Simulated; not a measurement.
## Ga19P19H44 rod of 8 cages (charge 0, multiplicity 1)

All values below come from PBE-D3(BJ)/def2-SVP.

```json
{
  "HOMO": "-4.59 eV",
  "dipole_moment": "49.29 D",
  "LUMO": "-3.24 eV",
  "HOMO–LUMO gap": "1.36 eV",
  "vertical ionisation energy (Delta-SCF)": "6.04 eV",
  "vertical electron affinity (Delta-SCF)": "1.90 eV",
  "total_energy": "-43070.2473 Ha"
}
```

Bonds (Å): Ga1–P2 2.392, Ga1–P3 2.332, Ga1–P4 2.484, Ga1–H39 1.576, P2–Ga5 2.480, P2–Ga7 2.323, P2–H40 1.436, P3–Ga6 2.484, P3–Ga8 2.332, P3–Ga9 2.398, P4–Ga10 2.323, P4–Ga11 2.392, P4–H41 1.436, Ga5–P12 2.340, Ga5–P19 2.384, Ga5–H42 1.578, Ga6–P12 2.406, Ga6–H43 1.584, Ga6–H44 1.584, Ga7–P13 2.324, Ga7–P14 2.452, Ga7–P20 2.363, Ga8–P13 2.391, Ga8–P15 2.484, Ga8–H45 1.576, Ga9–P16 2.503, Ga9–H46 1.583, Ga9–H47 1.583, Ga10–P14 2.380, Ga10–P15 2.323, Ga10–P21 2.443, Ga11–P16 2.332, Ga11–P22 2.486, Ga11–H48 1.575, P12–Ga17 2.340, P12–Ga23 2.449, P13–Ga17 2.480, P13–H49 1.436, P14–H50 1.432, P14–H51 1.432, P15–Ga18 2.393, P15–H52 1.436, P16–Ga18 2.332, P16–Ga25 2.389, Ga17–P27 2.384, Ga17–H53 1.578, Ga18–P28 2.486, Ga18–H54 1.575, P19–Ga24 2.351, P19–Ga29 2.468, P19–H55 1.434, P20–Ga24 2.493, P20–H56 1.433, P20–H57 1.433, P21–Ga26 2.387, P21–H58 1.431, P21–H59 1.431, P22–Ga26 2.332, P22–Ga30 2.382, P22–H60 1.435, Ga23–P31 2.420, Ga23–H61 1.586, Ga23–H62 1.586, Ga24–P27 2.351, Ga24–H63 1.576, Ga25–P32 2.517, Ga25–H64 1.579, Ga25–H65 1.579, Ga26–P28 2.332, Ga26–P35 2.420, P27–Ga33 2.468, P27–H66 1.434, P28–Ga34 2.382, P28–H67 1.435, Ga29–P31 2.398, Ga29–H68 1.585, Ga29–H69 1.587, Ga30–P32 2.353, Ga30–P36 2.470, Ga30–H70 1.571, P31–Ga33 2.398, P31–H71 1.435, P32–Ga34 2.353, P32–H72 1.435, Ga33–H73 1.585, Ga33–H74 1.587, Ga34–P38 2.471, Ga34–H75 1.571, P35–Ga37 2.414, P35–H76 1.431, P35–H77 1.431, P36–Ga37 2.389, P36–H78 1.432, P36–H79 1.431, Ga37–P38 2.389, Ga37–H80 1.568, P38–H81 1.431, P38–H82 1.431. Angles (°): P2–Ga1–P3 108.6, P2–Ga1–P4 107.4, P2–Ga1–H39 112.5, P3–Ga1–P4 104.1, P3–Ga1–H39 119.9, P4–Ga1–H39 103.1, Ga1–P2–Ga5 109.3, Ga1–P2–Ga7 112.7, Ga1–P2–H40 108.9, Ga5–P2–Ga7 108.1, Ga5–P2–H40 113.1, Ga7–P2–H40 104.7, Ga1–P3–Ga6 105.7, Ga1–P3–Ga8 117.0, Ga1–P3–Ga9 110.4, Ga6–P3–Ga8 105.6, Ga6–P3–Ga9 106.9, Ga8–P3–Ga9 110.5, Ga1–P4–Ga10 110.1, Ga1–P4–Ga11 107.9, Ga1–P4–H41 113.8, Ga10–P4–Ga11 111.8, Ga10–P4–H41 104.8, Ga11–P4–H41 108.5, P2–Ga5–P12 102.7, P2–Ga5–P19 108.0, P2–Ga5–H42 103.5, P12–Ga5–P19 109.8, P12–Ga5–H42 119.1, P19–Ga5–H42 112.5, P3–Ga6–P12 106.5, P3–Ga6–H43 103.2, P3–Ga6–H44 103.2, P12–Ga6–H43 109.0, P12–Ga6–H44 109.1, H43–Ga6–H44 124.2, P2–Ga7–P13 111.0, P2–Ga7–P14 107.3, P2–Ga7–P20 111.2, P13–Ga7–P14 107.3, P13–Ga7–P20 111.1, P14–Ga7–P20 108.8, P3–Ga8–P13 108.6, P3–Ga8–P15 104.1, P3–Ga8–H45 119.9, P13–Ga8–P15 107.4, P13–Ga8–H45 112.5, P15–Ga8–H45 103.1, P3–Ga9–P16 106.3, P3–Ga9–H46 110.0, P3–Ga9–H47 109.9, P16–Ga9–H46 101.9, P16–Ga9–H47 101.9, H46–Ga9–H47 124.7, P4–Ga10–P14 109.7, P4–Ga10–P15 111.1, P4–Ga10–P21 108.5, P14–Ga10–P15 109.8, P14–Ga10–P21 109.3, P15–Ga10–P21 108.4, P4–Ga11–P16 108.0, P4–Ga11–P22 107.0, P4–Ga11–H48 112.8, P16–Ga11–P22 104.9, P16–Ga11–H48 120.0, P22–Ga11–H48 103.0, Ga5–P12–Ga6 112.2, Ga5–P12–Ga17 115.3, Ga5–P12–Ga23 105.3, Ga6–P12–Ga17 112.1, Ga6–P12–Ga23 105.6, Ga17–P12–Ga23 105.3, Ga7–P13–Ga8 112.8, Ga7–P13–Ga17 108.1, Ga7–P13–H49 104.7, Ga8–P13–Ga17 109.3, Ga8–P13–H49 108.9, Ga17–P13–H49 113.1, Ga7–P14–Ga10 110.2, Ga7–P14–H50 114.4, Ga7–P14–H51 114.5, Ga10–P14–H50 109.0, Ga10–P14–H51 109.0, H50–P14–H51 99.1, Ga8–P15–Ga10 110.1, Ga8–P15–Ga18 107.8, Ga8–P15–H52 113.9, Ga10–P15–Ga18 111.8, Ga10–P15–H52 104.8, Ga18–P15–H52 108.5, Ga9–P16–Ga11 106.4, Ga9–P16–Ga18 106.4, Ga9–P16–Ga25 104.4, Ga11–P16–Ga18 117.0, Ga11–P16–Ga25 110.9, Ga18–P16–Ga25 110.8, P12–Ga17–P13 102.7, P12–Ga17–P27 109.8, P12–Ga17–H53 119.1, P13–Ga17–P27 108.0, P13–Ga17–H53 103.5, P27–Ga17–H53 112.5, P15–Ga18–P16 108.1, P15–Ga18–P28 107.0, P15–Ga18–H54 112.7, P16–Ga18–P28 104.8, P16–Ga18–H54 120.0, P28–Ga18–H54 103.1, Ga5–P19–Ga24 118.4, Ga5–P19–Ga29 109.5, Ga5–P19–H55 107.4, Ga24–P19–Ga29 107.2, Ga24–P19–H55 105.5, Ga29–P19–H55 108.4, Ga7–P20–Ga24 114.0, Ga7–P20–H56 106.4, Ga7–P20–H57 106.3, Ga24–P20–H56 115.2, Ga24–P20–H57 115.2, H56–P20–H57 98.0, Ga10–P21–Ga26 110.7, Ga10–P21–H58 114.1, Ga10–P21–H59 114.0, Ga26–P21–H58 109.1, Ga26–P21–H59 109.1, H58–P21–H59 99.3, Ga11–P22–Ga26 112.0, Ga11–P22–Ga30 108.2, Ga11–P22–H60 114.0, Ga26–P22–Ga30 110.8, Ga26–P22–H60 104.8, Ga30–P22–H60 106.9, P12–Ga23–P31 102.1, P12–Ga23–H61 106.2, P12–Ga23–H62 106.2, P31–Ga23–H61 108.8, P31–Ga23–H62 108.8, H61–Ga23–H62 122.7, P19–Ga24–P20 102.7, P19–Ga24–P27 105.0, P19–Ga24–H63 120.1, P20–Ga24–P27 102.7, P20–Ga24–H63 103.4, P27–Ga24–H63 120.1, P16–Ga25–P32 101.3, P16–Ga25–H64 111.2, P16–Ga25–H65 111.3, P32–Ga25–H64 101.2, P32–Ga25–H65 101.3, H64–Ga25–H65 126.1, P21–Ga26–P22 108.2, P21–Ga26–P28 108.3, P21–Ga26–P35 109.2, P22–Ga26–P28 109.9, P22–Ga26–P35 110.6, P28–Ga26–P35 110.5, Ga17–P27–Ga24 118.4, Ga17–P27–Ga33 109.5, Ga17–P27–H66 107.4, Ga24–P27–Ga33 107.2, Ga24–P27–H66 105.5, Ga33–P27–H66 108.4, Ga18–P28–Ga26 112.0, Ga18–P28–Ga34 108.3, Ga18–P28–H67 114.0, Ga26–P28–Ga34 110.7, Ga26–P28–H67 104.8, Ga34–P28–H67 106.9, P19–Ga29–P31 96.6, P19–Ga29–H68 104.8, P19–Ga29–H69 105.2, P31–Ga29–H68 112.0, P31–Ga29–H69 112.0, H68–Ga29–H69 122.3, P22–Ga30–P32 104.1, P22–Ga30–P36 104.6, P22–Ga30–H70 115.3, P32–Ga30–P36 107.7, P32–Ga30–H70 119.3, P36–Ga30–H70 104.7, Ga23–P31–Ga29 116.8, Ga23–P31–Ga33 116.8, Ga23–P31–H71 102.8, Ga29–P31–Ga33 114.0, Ga29–P31–H71 101.5, Ga33–P31–H71 101.5, Ga25–P32–Ga30 111.2, Ga25–P32–Ga34 110.9, Ga25–P32–H72 110.4, Ga30–P32–Ga34 116.4, Ga30–P32–H72 103.7, Ga34–P32–H72 103.7, P27–Ga33–P31 96.6, P27–Ga33–H73 104.8, P27–Ga33–H74 105.2, P31–Ga33–H73 112.0, P31–Ga33–H74 112.0, H73–Ga33–H74 122.3, P28–Ga34–P32 104.2, P28–Ga34–P38 104.8, P28–Ga34–H75 115.3, P32–Ga34–P38 107.5, P32–Ga34–H75 119.3, P38–Ga34–H75 104.7, Ga26–P35–Ga37 117.0, Ga26–P35–H76 111.0, Ga26–P35–H77 110.9, Ga37–P35–H76 108.8, Ga37–P35–H77 108.8, H76–P35–H77 98.8, Ga30–P36–Ga37 123.4, Ga30–P36–H78 111.8, Ga30–P36–H79 109.7, Ga37–P36–H78 106.4, Ga37–P36–H79 104.4, H78–P36–H79 97.9, P35–Ga37–P36 99.8, P35–Ga37–P38 99.9, P35–Ga37–H80 114.8, P36–Ga37–P38 99.8, P36–Ga37–H80 119.4, P38–Ga37–H80 119.4, Ga34–P38–Ga37 123.4, Ga34–P38–H81 112.0, Ga34–P38–H82 109.6, Ga37–P38–H81 106.4, Ga37–P38–H82 104.4, H81–P38–H82 97.9.
Charge 0, spin multiplicity 1.
